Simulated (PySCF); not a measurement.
CH3Si, charge +1, singlet, geometry from GFN2-xTB (a state made from the parent by changing its charge); MP2/6-31G** (PySCF).

Here is a job for PySCF.
```python
from pyscf import gto, scf, mp

mol = gto.Mole()
mol.atom = '''
    C    -1.084175    0.007281   -0.006793
    Si    0.783881   -0.005264    0.004912
    H    -1.488756   -0.601483   -0.825077
    H    -1.482201    1.022178   -0.130998
    H    -1.498325   -0.390682    0.928073
'''
mol.basis = '6-31g**'
mol.charge = 1
mol.spin = 0
mol.verbose = 4
mol.build()

mf = scf.RHF(mol)
mf.kernel()

pt = mp.MP2(mf)
pt.kernel()
print('E(MP2) = %.10f' % pt.e_tot)
```

It wrote (shortened):

```
PySCF version 2.14.0

[INPUT] verbose = 4
[INPUT] num. atoms = 5
[INPUT] num. electrons = 22
[INPUT] charge = 1
[INPUT] spin (= nelec alpha-beta = 2S) = 0
[INPUT] symmetry False subgroup None
[INPUT] Mole.unit = angstrom
[INPUT] Symbol           X                Y                Z      unit          X                Y                Z       unit  Magmom
[INPUT]  1 C     -1.084175000000   0.007281000000  -0.006793000000 AA   -2.048793821100   0.013759095913  -0.012836909564 Bohr   0.0
[INPUT]  2 Si     0.783881000000  -0.005264000000   0.004912000000 AA    1.481320404250  -0.009947518320   0.009282334724 Bohr   0.0
[INPUT]  3 H     -1.488756000000  -0.601483000000  -0.825077000000 AA   -2.813341106303  -1.136638138582  -1.559169561678 Bohr   0.0
[INPUT]  4 H     -1.482201000000   1.022178000000  -0.130998000000 AA   -2.800953951556   1.931636470556  -0.247550342866 Bohr   0.0
[INPUT]  5 H     -1.498325000000  -0.390682000000   0.928073000000 AA   -2.831423895589  -0.738281981797   1.753803793603 Bohr   0.0

nuclear repulsion = 42.2939008242967
number of shells = 23
number of NR pGTOs = 99
number of NR cGTOs = 47
basis = 6-31g**
ecp = {}

******** <class 'pyscf.scf.hf.RHF'> ********
method = RHF
initial guess = minao
damping factor = 0
level_shift factor = 0
DIIS = <class 'pyscf.scf.diis.CDIIS'>
diis_start_cycle = 1
diis_space = 8
diis_damp = 0
SCF conv_tol = 1e-09
SCF conv_tol_grad = None
SCF max_cycles = 50
direct_scf = True
direct_scf_tol = 1e-13
Set gradient conv threshold to 3.16228e-05
Initial guess from minao.
init E= -328.359633494625
  HOMO = -0.240090871902721  LUMO = -0.0444988713402337  gap/eV = 5.32233
cycle= 1 E= -328.179519050868  delta_E= 0.18  |g|= 0.271  |ddm|= 1.79
  HOMO = -0.652539695695767  LUMO = -0.261594249547537  gap/eV = 10.63817
cycle= 2 E= -328.21435934167  delta_E= -0.0348  |g|= 0.0619  |ddm|= 0.632
  HOMO = -0.621680022572603  LUMO = -0.219156451735826  gap/eV = 10.95322
cycle= 3 E= -328.216423084155  delta_E= -0.00206  |g|= 0.0185  |ddm|= 0.114
  HOMO = -0.622595737382968  LUMO = -0.21971361308985  gap/eV = 10.96298
cycle= 4 E= -328.216625620369  delta_E= -0.000203  |g|= 0.00487  |ddm|= 0.038
  HOMO = -0.623386927845979  LUMO = -0.220238086863772  gap/eV = 10.97024
cycle= 5 E= -328.216645585808  delta_E= -2e-05  |g|= 0.00177  |ddm|= 0.0107
  HOMO = -0.62310605921114  LUMO = -0.220207427236679  gap/eV = 10.96343
cycle= 6 E= -328.216647871659  delta_E= -2.29e-06  |g|= 0.000528  |ddm|= 0.00378
  HOMO = -0.623086526673996  LUMO = -0.220198082016921  gap/eV = 10.96315
cycle= 7 E= -328.216648093118  delta_E= -2.21e-07  |g|= 7.2e-05  |ddm|= 0.00137
  HOMO = -0.623061544534015  LUMO = -0.220190100162997  gap/eV = 10.96269
cycle= 8 E= -328.216648096817  delta_E= -3.7e-09  |g|= 7.14e-06  |ddm|= 0.000189
  HOMO = -0.623060925801537  LUMO = -0.220190295354735  gap/eV = 10.96267
cycle= 9 E= -328.21664809685  delta_E= -3.37e-11  |g|= 1.16e-06  |ddm|= 1.96e-05
  HOMO = -0.623060841884269  LUMO = -0.220190229370707  gap/eV = 10.96267
Extra cycle  E= -328.21664809685  delta_E= 4.55e-13  |g|= 3.8e-07  |ddm|= 2.29e-06
converged SCF energy = -328.21664809685

******** <class 'pyscf.mp.mp2.RMP2'> ********
nocc = 11, nmo = 47
E(RMP2) = -328.427358404137  E_corr = -0.210710307287183
E(SCS-RMP2) = -328.433946891209  E_corr = -0.217298794358922
E_corr(same-spin) = -0.0410233550604206
E_corr(oppo-spin) = -0.169686952226762
E(MP2) = -328.4273584041
```
